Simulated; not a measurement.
Exchange energies: the exact (Fock) value of the Kohn-Sham orbitals and density-functional approximations, as 100 (|E| - |E exact|)/|E exact|, negative where the magnitude is too small. Species: Ga+ [Ar] 3d10 4s2; Br2+ [Ar] 3d10 4s2 4p3; Rn [Rn]; Sm60+ [He]. All-electron calculation, non-relativistic Kohn-Sham, LDA (Slater exchange, Perdew-Wang correlation), spin-polarised, spherical densities, point nucleus. Program: a radial shooting solver on a logarithmic mesh with Libxc functionals. Every spin shell is full or empty, so the densities are truly spherical. Functionals are evaluated on that one density, not self-consistently.

functional            Ga+      Br2+        Rn     Sm60+
exact (hartree)  -73.1079  -88.9255  -387.267  -38.4932
LDA                 -5.62     -5.55     -3.71    -14.22
RPBE                +0.17     -0.09     -0.27     -0.39
PW86                +0.44     +0.11     -0.45     -0.33
WC                  -0.75     -0.93     -0.64     -4.02
AM05                -5.10     -5.09     -3.53    -11.01
B86b                +0.38     +0.13     -0.04     -1.12
G96                 +0.59     +0.39     +0.43     -0.39
APBE                +0.77     +0.49     +0.20     -0.54
SCAN                +0.44     +0.29     +0.02     +0.01
r2SCAN              +0.18     +0.02     -0.22     +0.01
MS2                 -0.13     -0.38     -0.70     +0.02
TASK                -2.43     -2.41     -1.79     +0.01
MVS                 +0.18     +0.07     +0.04     +0.01

Time and hardware: 4 timed runs behind this took 0.09 to 0.41 s of wall time each, on one thread (processor not recorded).
